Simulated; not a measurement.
Species: the curium ion Cm60+. Configuration: [Kr].

All-electron calculation, Dirac Kohn-Sham, PBE, spin-unpolarised, spherical densities, point nucleus. Program: a radial shooting solver on a logarithmic mesh with Libxc functionals.

Energy parts (hartree):
total: -28424.3606
kinetic: 36527.8177
electron-nucleus: -69499.9971
Hartree: 4922.7673
exchange-correlation: -374.9485

Orbitals (lengths in bohr, moments of r in powers of bohr; r(90%) holds 90 % of the orbital's charge):
1s1/2: occ. 2; eigenvalue (hartree) -4857.529; r(90%) 0.0238; <r^2> 0.0002309
2s1/2: occ. 2; eigenvalue (hartree) -1026.950; r(90%) 0.0838; <r^2> 0.003371
2p1/2: occ. 2; eigenvalue (hartree) -995.9699; r(90%) 0.0723; <r^2> 0.002303
2p3/2: occ. 4; eigenvalue (hartree) -821.2834; r(90%) 0.0866; <r^2> 0.003456
3s1/2: occ. 2; eigenvalue (hartree) -353.8172; r(90%) 0.201; <r^2> 0.02129
3p1/2: occ. 2; eigenvalue (hartree) -340.2803; r(90%) 0.193; <r^2> 0.01900
3p3/2: occ. 4; eigenvalue (hartree) -298.1476; r(90%) 0.217; <r^2> 0.02458
3d3/2: occ. 4; eigenvalue (hartree) -278.0084; r(90%) 0.193; <r^2> 0.01821
3d5/2: occ. 6; eigenvalue (hartree) -269.5680; r(90%) 0.200; <r^2> 0.01965
4s1/2: occ. 2; eigenvalue (hartree) -169.0499; r(90%) 0.386; <r^2> 0.08365
4p1/2: occ. 2; eigenvalue (hartree) -163.0250; r(90%) 0.383; <r^2> 0.08113
4p3/2: occ. 4; eigenvalue (hartree) -148.7019; r(90%) 0.419; <r^2> 0.09758

The highest occupied level is 4p3/2 at -4046.4 eV. The density falls to 0.001 e/bohr^3 at r = 0.76 bohr. For comparison, the ionisation energy in NIST's Atomic Spectra Database is 4078 eV (theoretical). In exact Kohn-Sham theory the highest level is minus the ionisation energy, but local and semilocal functionals leave it too shallow, through self-interaction and a potential that decays too fast; potentials with the right tail come closer. Summed over all electrons, <r^2> = 1.115 bohr^2, which gives a Langevin (diamagnetic) susceptibility term of -0.883 x 10^-6 cm^3/mol.

Run time: the run behind this took 0.1 s of wall time on one thread (processor not recorded).
